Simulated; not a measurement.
Valence configurations of the nobelium ion No+ (all share [Rn]). All-electron calculation, Dirac Kohn-Sham, PBEsol, spin-unpolarised, spherical densities, finite nucleus; open shells fill j = l - 1/2 first; Fermi nuclear charge, rms radius 5.9 fm (estimated from 0.836 A^(1/3) + 0.57 fm). Program: a radial shooting solver on a logarithmic mesh with Libxc functionals. Energies are relative to 5f14 7s1; eigenvalues in eV.

valence               E (eV)  e(5f5/2)  e(5f7/2)  e(6d3/2)  e(7p1/2)  e(7p3/2)
5f14 7s1               0.000   -13.992   -11.655         -         -         -
5f13 6d1 7s1           6.786   -18.692   -16.247    -7.858         -         -
5f12 7s1 7p2          22.606   -29.094   -26.525         -    -9.127         -
5f14 6d1               3.395   -12.936   -10.602    -5.802         -         -
5f12 7p3              29.611   -30.993   -28.420         -   -10.017    -7.926
5f13 7s2               4.079   -20.196   -17.746         -         -         -
5f13 7s1 7p1           8.343   -21.380   -18.928         -    -7.723         -
5f11 7p4              53.806   -39.749   -37.058         -   -11.672    -9.104
5f12 6d0.5 7s0.5 7p2  23.217   -28.171   -25.606   -12.346    -8.885         -
5f14 7s0.5 7p0.5       1.869   -14.624   -12.286         -    -6.402         -

NIST lists [Rn] 5f14 7s1 as the ground configuration; this level of theory agrees among the configurations tried. The energies are those of spherical spin-averaged densities, not of single terms.

Timing: 10 timed runs behind this took 0.15 to 0.17 s of wall time each (median 0.16 s), on one thread (processor not recorded).
